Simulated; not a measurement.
Reactions of `C=N[SiH](C)Cl`.

Gas-phase electronic energies from the program, PBE0-D4/def2-TZVP geometries. CBS: MP2 limit from def2 TZ/QZ plus the TZ coupled-cluster correction, frozen cores. This one scheme is used for every species. Functionals use def2-TZVPP. For Sc outer-core shells are correlated without core-valence functions, which leaves a few kJ/mol of doubt a bond. Scalar relativity is left out up to krypton. One conformer a species, not always the lowest.

| reaction | CCSD(T)/CBS(def2) (kJ/mol) |
| --- | --- |
| `C=N[SiH](C)Cl` + `[OH][Sc]([OH])[Cl]` → `C[O][Sc]([OH])[Cl]` + `C=N[SiH2]Cl` | 103 |
| `C=N[SiH](C)Cl` + `Cl[SiH2]S[SiH2]Cl` → `C[SiH](Cl)S[SiH2]Cl` + `C=N[SiH2]Cl` | ? |
| `C=N[SiH](C)Cl` + `OC=S` → `C[SiH](Cl)OC=S` + `C=N` | -43 |
| `C=N[SiH](C)Cl` + `C#C[SiH2]S` → `C#C[SiH](C)Cl` + `C=N[SiH2]S` | 10 |
| `C=N[SiH](C)Cl` + `CB[SiH3]` → `C=N[SiH]([SiH3])Cl` + `CBC` | -15 |

(1) Fill in the missing values. (Best estimate.)

Largest T1 diagnostic: 0.018, for `OC=S`.

## Answers

(1) The calculation gave: `C=N[SiH](C)Cl` + `Cl[SiH2]S[SiH2]Cl` → `C[SiH](Cl)S[SiH2]Cl` + `C=N[SiH2]Cl`: -1.4 kJ/mol.

Wall times of runs on species here: PBE0-D4/def2-TZVP vibrational analysis (10 runs), 11 s to 3.1 min each. They ran on 2 to 4 threads of various Arm Neoverse and Intel Xeon processors (where recorded). Some shared hosts; development build.
